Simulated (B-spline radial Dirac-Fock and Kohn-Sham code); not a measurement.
## Form factor and incoherent scattering function of Md¹⁰⁺

System: Md¹⁰⁺, [Rn] 5f5.

Input file task.json (cfg lists n, l and occupation; rrms is the nuclear radius in fm):

```json
{"items": [{
  "Z": 101,
  "q": 10,
  "cfg": [[1, 0, 2], [2, 0, 2], [2, 1, 6], [3, 0, 2], [3, 1, 6], [3, 2, 10], [4, 0, 2], [4, 1, 6], [4, 2, 10], [4, 3, 14], [5, 0, 2], [5, 1, 6], [5, 2, 10], [5, 3, 5], [6, 0, 2], [6, 1, 6]],
  "A": 258,
  "rrms": 5.8921,
  "do": ["scatter"],
  "s": [0.0, 0.05, 0.1, 0.15, 0.2, 0.25, 0.3, 0.35, 0.4, 0.45, 0.5, 0.6, 0.7, 0.8, 0.9, 1.0, 1.1, 1.2, 1.4, 1.6, 1.8, 2.0, 2.5, 3.0, 3.5, 4.0, 5.0, 6.0],
  "pz": [0, 0.1, 0.14, 0.19, 0.25, 0.35, 0.47, 0.65, 0.88, 1.2, 1.6, 2.2, 3.1, 4.2, 5.7, 7.8, 11.0, 14.0, 20.0, 27.0, 37.0],
  "hv_scatter": [1000, 2000, 10000, 17479.3, 20000, 50000, 100000, 1000000]
}]}
```

Launch: `python xray_run.py task.json out`

Calculated with a radial B-spline solver, using relativistic Hartree-Fock (Dirac-Fock) wave functions, averaged over the configuration. f₀ is the Fourier transform of the spherical electron density, S the Waller-Hartree incoherent function, and s = sin θ/λ.

```tsv
s (Å⁻¹)	f₀	S
0	91.000	0.000
0.05	90.440	0.526
0.1	88.813	1.986
0.15	86.273	4.088
0.2	83.037	6.509
0.25	79.356	9.014
0.3	75.471	11.488
0.35	71.581	13.896
0.4	67.834	16.224
0.45	64.320	18.452
0.5	61.078	20.555
0.6	55.404	24.369
0.7	50.643	27.793
0.8	46.561	31.004
0.9	42.993	34.053
1	39.840	36.923
1.1	37.037	39.608
1.2	34.528	42.104
1.4	30.202	46.498
1.6	26.547	50.107
1.8	23.409	53.126
2	20.754	55.786
2.5	16.136	61.596
3	13.611	66.522
3.5	11.932	70.499
4	10.428	73.552
5	7.749	77.781
6	5.998	80.667
```

f₀ starts at the number of electrons, 91, and has fallen to half at s ≈ 0.83 Å⁻¹. The sum of ⟨r²⟩ over the electrons is 30.66 bohr².
